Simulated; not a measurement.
Start from `OB(O)S` and change one atom or group to get `COB(O)S`.

PBE0-D4/def2-TZVP geometries, multiplicity 1. Each molecule was computed in one conformer, which needn't be the lowest.

| property | `OB(O)S` |
| --- | --- |
| LUMO energy (ωB97M-V/def2-TZVPP) / eV | 1.66 |
| size of the dipole moment (ωB97M-V/def2-TZVPP) / D | 2.35 |
| HOMO–LUMO gap (B3LYP/def2-TZVPP) / eV | 7.09 |
| LUMO energy (PBE/def2-TZVPP) / eV | -0.80 |
| HOMO–LUMO gap (PBE0/def2-TZVPP) / eV | 7.70 |
| HOMO energy (PBE0/def2-TZVPP) / eV | -7.61 |

Problem. Give the same properties after the change, and the shifts. (Estimate.)

Solution. Computed: 
```tsv
property	`COB(O)S`	shift
LUMO energy (ωB97M-V/def2-TZVPP) / eV	2.17	0.51
size of the dipole moment (ωB97M-V/def2-TZVPP) / D	1.39	-0.96
HOMO–LUMO gap (B3LYP/def2-TZVPP) / eV	7.65	0.56
LUMO energy (PBE/def2-TZVPP) / eV	-0.23	0.57
HOMO–LUMO gap (PBE0/def2-TZVPP) / eV	8.23	0.53
HOMO energy (PBE0/def2-TZVPP) / eV	-7.55	0.06
```

With PBE0 the HOMO rises by 0.06 eV and the LUMO rises by 0.59 eV, so the gap widens by about 0.53 eV. PBE moves the HOMO by 0.05 eV and ωB97M-V by 0.07 eV. Dipoles are sizes alone; their direction can turn.

B3LYP here is the variant with VWN-RPA as its local correlation; programs differ in this.

Positive LUMOs are unbound, so they and the gaps depend on the basis.

Wall-clock times of runs on species here (7 to 10 atoms): PBE0-D4/def2-TZVPP single point (2 runs), 2.7 to 4.3 s each; PBE0-D4/def2-TZVP vibrational analysis, 88 s. They ran on 2 threads of AMD EPYC 7R13 (where recorded). Some hosts were shared with other jobs. The program was a development build.
